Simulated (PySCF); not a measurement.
CH₆BClSi. Atoms are numbered in the order given.

```xyz
10

B     -0.0129    -0.2237     0.3632
Cl     1.6347    -0.2763    -0.2878
C     -0.3494    -0.9844     1.6829
H     -1.0862    -1.7769     1.4471
H     -0.8731    -0.3152     2.3893
H      0.5143    -1.4449     2.1846
Si    -1.3627     0.8467    -0.7156
H     -2.7373     0.7957    -0.1288
H     -1.4327     0.3297    -2.1168
H     -0.9376     2.2794    -0.7774
```

Geometry: B3LYP-D3(BJ)/def2-SVP. The structure was generated by enumeration, and PubChem lists no compound with its InChIKey, so it may never have been made.

The numbers are results of CAM-B3LYP/def2-TZVP (PySCF), not measurements.

ESP charges are fitted to the potential on shells at 1.4 to 2.0 van der Waals radii. Atomic charges (e):

```csv
atom,meta-Löwdin,Mulliken,ESP fit,Löwdin
B1,0.04,0.13,0.41,-0.96
Cl2,___,-0.12,-0.18,0.57
C3,-0.45,-0.34,-0.64,-0.29
H4,___,0.14,0.17,0.16
H5,___,0.14,0.17,0.16
H6,___,0.13,0.16,0.14
Si7,0.34,0.05,0.04,0.30
H8,___,-0.05,-0.05,-0.03
H9,___,-0.04,-0.05,-0.02
H10,___,-0.04,-0.04,-0.02
```

Task: Fill in the missing entries. (The exact figures need the calculation; the answer reports its results.)

Result: 
- Cl2, meta-Löwdin: -0.08
- H4, meta-Löwdin: 0.14
- H5, meta-Löwdin: 0.14
- H6, meta-Löwdin: 0.12
- H8, meta-Löwdin: -0.10
- H9, meta-Löwdin: -0.08
- H10, meta-Löwdin: -0.08

Task: Give the Mayer and Wiberg (Löwdin basis) orders of the bonds. (The exact figures need the calculation; the answer reports its results.)

Result: 
```
bond     Mayer  Wiberg
-------  -----  ------
B1–Cl2    1.33    2.13
B1–C3     1.02    1.42
C3–H4     0.93    0.83
C3–H5     0.94    0.84
C3–H6     0.96    0.87
B1–Si7    0.95    1.14
Si7–H8    0.96    0.94
Si7–H9    0.96    0.93
Si7–H10   0.96    0.93
```
